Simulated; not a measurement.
Reaction (cleavage of the Al–Si bond): `[NH2][AlH][SiH2][SiH2]Cl` + `C=N` → `C=[N][AlH][NH2]` + `[SiH3][SiH2]Cl`

Computed with an electronic-structure code on PBE0-D4/def2-TZVP structures; ΔE is electronic, products minus reactants. CCSD(T)/CBS is the MP2 limit (def2-TZVPP, def2-QZVPP) plus CCSD(T) − MP2 in def2-TZVPP, frozen cores. This one scheme is used for every species. Functionals use def2-TZVPP. B3LYP here is the variant with VWN-RPA as its local correlation; programs differ in this. Each species was taken in one conformer, which may not be the lowest.

`[NH2][AlH][SiH2][SiH2]Cl`:

Z-matrix (Å, degrees):
```
Si
Al 1 2.452
Si 1 2.335 2 109.8
H 1 1.493 2 112.4 3 118.8
H 1 1.494 2 113.4 3 -119.6
N 2 1.763 1 115.7 3 -23.4
H 2 1.584 1 125.4 3 155.6
Cl 3 2.078 1 108.3 2 52.3
H 3 1.485 1 114.8 2 171.0
H 3 1.486 1 111.7 2 -64.9
H 6 1.007 2 125.4 1 179.9
H 6 1.009 2 123.9 1 -2.0
```

`C=N`:

Z-matrix (Å, degrees):
```
C
N 1 1.261
H 1 1.096 2 124.9
H 1 1.092 2 118.8 3 -180.0
H 2 1.021 1 111.0 3 -0.0
```

`C=[N][AlH][NH2]`:

Cartesian coordinates in Å:
```
C 1.481 1.114 1.116
N 0.755 0.561 0.274
Al -0.241 -0.208 -0.945
N -1.619 -1.191 -0.441
H 2.373 0.628 1.545
H 1.285 2.131 1.495
H 0.104 -0.011 -2.470
H -1.903 -1.363 0.509
H -2.235 -1.661 -1.083
```

`[SiH3][SiH2]Cl`:

```xyz
8

Si    0.660   -0.898    0.460
Si   -0.584    0.793   -0.569
Cl   -1.427    1.979    0.895
H     1.279   -1.765   -0.579
H    -0.233   -1.721    1.316
H     1.729   -0.292    1.295
H     0.265    1.663   -1.422
H    -1.688    0.241   -1.395
```

```csv
level,ΔE (eV)
B3LYP,-0.58
CCSD/def2-TZVPP,-0.48
```

Task: What does CCSD(T)/CBS give? (Best estimate.)

Result: Computed: -0.44 eV. The listed levels differ from it by -0.14, -0.04 eV.

Largest T1 diagnostic among the species: 0.013.

In def2-TZVPP, CCSD(T) changes the Hartree–Fock value by +0.28 eV (the triples alone add +0.04 eV) and MP2 changes it by +0.18 eV. From PBE to PBE0 (25 % exact exchange), in def2-TZVPP and without D4, ΔE moves by −0.04 eV.

CCSD(T)/CBS has its own doubt, a few kJ/mol and more with outer-core shells, so smaller differences from it don't rank the levels.

Wall times of runs on species here (5 to 12 atoms): PBE0-D4/def2-TZVPP single point (4 runs), 0.8 to 6 s each on 2 to 4 threads; MP2/def2-QZVPP single point (3 runs), 12 to 34 s each on 2 to 4 threads; PBE0-D4/def2-TZVP relaxation (4 runs), 8.5 to 49 s each on 2 to 4 threads; CCSD(T)/def2-QZVPP single point, 21 s on 2 threads; CCSD(T)/def2-TZVPP single point (4 runs), 2.5 s to 4.3 min each on 2 to 4 threads; PBE0-D4/def2-TZVP vibrational analysis (3 runs), 11 s to 2 min each on 2 threads. The processor was Arm Neoverse V1 (where recorded). Some hosts were shared, and the program was a development build.
